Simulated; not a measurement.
System: Ga$_{2}$H$_{6}$, charge 0, singlet. Ga2H6 (SMILES [GaH3].[GaH3]).
B3LYP-D3(BJ)/def2-TZVP minimum from the program:
```xyz
8

Ga     1.3073    -0.0025     0.0010
Ga    -1.3073     0.0025    -0.0010
H      0.0023     1.1770     0.0046
H      1.9571    -0.0093     1.4134
H      1.9593     0.0017    -1.4103
H     -0.0023    -1.1770    -0.0046
H     -1.9593    -0.0017     1.4103
H     -1.9571     0.0093    -1.4134
```

Wanted: atomisation energy (electronic, to ground-state atoms), in kcal/mol. Open shells are spin-unrestricted; no spin-orbit coupling. Correlated methods leave the cores frozen (noble-gas shells, and filled d and f shells in the p block). No relativity. CBS(X,Y): correlation extrapolated as X^-3, Hartree-Fock from the larger set. A bracket is a step between two methods taken in the basis named. Double hybrids freeze cores in their MP2 part. For partners of very few electrons the exact lower level stands in for a higher one.

CCSD(T)/CBS(cc-pVTZ,cc-pVQZ) + [CCSDT(Q) - CCSD(T)]/cc-pVTZ gives 421.8 kcal/mol.

Q: What does PBE/def2-TZVPD give here, and how do the other levels compare?

A: PBE gives 408.8 kcal/mol, 13.0 kcal/mol below it. Differences of the others: B3LYP/def2-TZVPD -8.4; PBE0/def2-TZVPD -9.2; wB97M-V/def2-TZVPD 0.0; B2PLYP/def2-TZVPD -12.1; CCSD(T)/CBS(cc-pVTZ,cc-pVQZ) -0.4 kcal/mol.
